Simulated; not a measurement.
Results of a calculation; reference values are marked as such.
All-electron atom: the ruthenium ion Ru4+ in [Kr] 4d4. Code: a radial shooting solver on a logarithmic mesh with Libxc functionals. Model: scalar-relativistic Kohn-Sham, B86b exchange with PBE correlation, spin-polarised, spherical densities, finite nucleus; open shells are filled with parallel spins first (spin-orbit coupling, left out, can overturn this in heavy ions); Fermi nuclear charge, rms radius 4.4809 fm.

Local quantities along the radius. ELF = 1/(1 + alpha^2) is the electron localisation function; alpha = (tau - tau_W)/tau_unif compares the Pauli kinetic energy density with that of the uniform gas (summed over spins); 4 pi r^2 rho is in e/bohr; r v_xc is r times the local exchange-correlation potential of spin up (hartree bohr); -r V(r) is the screened charge that the Kohn-Sham potential of spin up presents (atomic units). tau is taken from the large components.

r (bohr)	ELF	alpha	4 pi r^2 rho	r v_xc	-r V(r)
0.001308	1.000	0.02196	1.589	-0.1021	43.78
0.001731	1.000	0.02213	2.601	-0.1150	43.69
0.00229	0.999	0.02289	4.208	-0.1331	43.57
0.00303	0.999	0.02445	6.699	-0.1571	43.41
0.004009	0.999	0.02713	10.44	-0.1877	43.21
0.005263	0.999	0.03138	15.65	-0.2244	42.95
0.006963	0.999	0.03859	22.91	-0.2696	42.59
0.009213	0.997	0.05103	31.96	-0.3214	42.13
0.01219	0.995	0.07400	41.89	-0.3777	41.54
0.01613	0.986	0.1204	50.69	-0.4338	40.78
0.02117	0.954	0.2196	55.53	-0.4815	39.86
0.02801	0.825	0.4612	54.83	-0.5169	38.68
0.03706	0.511	0.9776	50.08	-0.5374	37.23
0.04904	0.312	1.484	47.76	-0.5545	35.47
0.06489	0.425	1.163	54.30	-0.6450	33.42
0.08517	0.683	0.6819	65.91	-0.7922	31.14
0.1127	0.764	0.5555	69.03	-0.8856	28.44
0.1491	0.553	0.8986	56.37	-0.8839	25.43
0.1973	0.290	1.563	44.90	-0.8526	22.18
0.259	0.507	0.9859	49.86	-1.034	19.02
0.3426	0.763	0.5566	53.67	-1.200	15.81
0.4533	0.692	0.6674	36.83	-1.136	12.88
0.5998	0.242	1.770	17.47	-0.9219	10.36
0.7936	0.378	1.283	13.38	-1.018	8.417
1.042	0.777	0.5351	13.22	-1.208	6.929
1.378	0.717	0.6283	8.040	-1.149	5.770
1.824	0.399	1.228	2.791	-0.8856	5.037
2.413	0.094	3.112	0.5696	-0.6051	4.628
3.193	0.008	10.86	0.06321	-0.4360	4.438
4.191	0.000	64.27	0.003188	-0.2373	4.237

On this mesh the ELF has minima near r = 0.049, 0.20, 0.69 bohr, which separate the shells, and maxima near 0.11 (0.76), 0.40 (0.77), 1.2 (0.78).

Self-consistent cycle (total energy in hartree, residual of the potential): 1: -4516.829133, 1e+01; 2: -4524.624927, 6e+00; 3: -4527.686215, 5e-01; 4: -4527.700034, 3e-01; 5: -4527.707807, 3e-03; 6: -4527.707786, 2e-03; 7: -4527.707798, 3e-04; 8: -4527.707798, 2e-05; 9: -4527.707798, 9e-06; 10: -4527.707798, 2e-05; 11: -4527.707798, 4e-06; 12: -4527.707798, 4e-07; 13: -4527.707798, 7e-08; 14: -4527.707798, 4e-09.

Timing: the run behind this took 0.29 s of wall time on one thread (processor not recorded).
